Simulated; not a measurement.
Reaction (redistribution): dimethylcadmium + `CC(C)OB(N)F` → `[CH3][Cd][CH](C)C` + `COB(N)F`

Program: an electronic-structure code. Geometries: PBE0-D4/def2-TZVP. ΔE: electronic, gas phase. CCSD(T)/CBS adds triple-zeta CCSD(T) − MP2 to the extrapolated MP2 energy (def2 sets, frozen cores). This one scheme is used for every species. Functionals use def2-TZVPP. def2 core potentials past Kr. For Cd outer-core shells are correlated without core-valence functions, which leaves a few kJ/mol of doubt a bond. One conformer a species, not always the lowest.

| level | ΔE (kJ/mol) | difference from CCSD(T)/CBS |
| --- | --- | --- |
| PBE-D4 | 50.8 | -4.8 |
| PBE0-D4 | 54.1 | -1.5 |
| ωB97X-V | 58.4 | 2.8 |
| B2PLYP | 54.0 | -1.6 |
| r2SCAN | 56.3 | 0.7 |
| HF/def2-TZVPP | 60.0 | 4.4 |
| CCSD(T)/def2-TZVPP | 54.3 | -1.3 |
| MP2/def2-QZVPP | 53.3 | -2.3 |
| HF/CBS(def2) | 59.9 | 4.3 |
| MP2/CBS(def2) | 53.9 | -1.7 |
| CCSD(T)/CBS | 55.6 | 0 |

Largest T1 diagnostic among the species: 0.012.

From PBE to PBE0 (25 % exact exchange), in def2-TZVPP and without D4, ΔE moves by +3.3 kJ/mol. In def2-TZVPP, CCSD(T) changes the Hartree–Fock value by −5.7 kJ/mol (the triples alone add −1.0 kJ/mol) and MP2 changes it by −7.4 kJ/mol.

CCSD(T)/CBS has its own doubt, a few kJ/mol and more with outer-core shells, so smaller differences from it don't rank the levels.

Wall times of runs on species here (9 to 16 atoms): PBE0-D4/def2-TZVPP single point (4 runs), 1.2 to 4.3 s each on 2 to 4 threads, plus one NVIDIA H100 GPU for 2 of the runs; PBE0-D4/def2-TZVP vibrational analysis (3 runs), 48 s to 1.9 min each on 2 to 4 threads, plus one NVIDIA H100 GPU for 2 of the runs. The processor was AMD EPYC 7R13 (where recorded). Some hosts and some GPUs were shared with other jobs. The program was a development build.
